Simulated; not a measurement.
Reaction (substitution at a C–C bond): `C#CC#[C][AlH2]` + CH₃SH → `CSC#[C][AlH2]` + `C#C`

Program: an electronic-structure code. Geometries: PBE0-D4/def2-TZVP. ΔE: electronic, gas phase. CCSD(T)/CBS adds triple-zeta CCSD(T) − MP2 to the extrapolated MP2 energy (def2 sets, frozen cores). This one scheme is used for every species. DFT in def2-TZVPP.

```tsv
level	ΔE (kJ/mol)
PBE-D4	33.1
PBE0-D4	30.8
r2SCAN	33.6
PBE0	33.1
MP2/def2-TZVPP	28.6
CCSD/def2-TZVPP	25.9
HF/CBS(def2)	27.6
MP2/CBS(def2)	27.1
```

Q: What does CCSD(T)/CBS give? (Best estimate.)

A: the program gave: +24.4 kJ/mol. The listed levels differ from it by 8.7, 6.4, 9.2, 8.7, 4.2, 1.5, 3.2, 2.7 kJ/mol.

Largest T1 diagnostic among the species: 0.014.

The D4 term adds −4.1 kJ/mol with B3LYP and −2.3 kJ/mol with PBE0; it sums over pairs of atoms, weighted by their polarisabilities, and B3LYP, whose exchange is more repulsive, gets the larger term.

B3LYP here is the variant with VWN-RPA as its local correlation; programs differ in this.

CCSD(T)/CBS has its own doubt, a few kJ/mol and more with outer-core shells, so smaller differences from it don't rank the levels.

Wall-clock times of runs on species here (4 to 10 atoms): PBE-D4/def2-TZVPP single point (4 runs), 0.4 to 4.2 s each; CCSD(T)/def2-TZVPP single point (4 runs), 1.1 s to 1.9 min each. They ran on 2 to 4 threads of various Arm Neoverse and Intel Xeon processors (where recorded). Some hosts were shared, and the program was a development build.
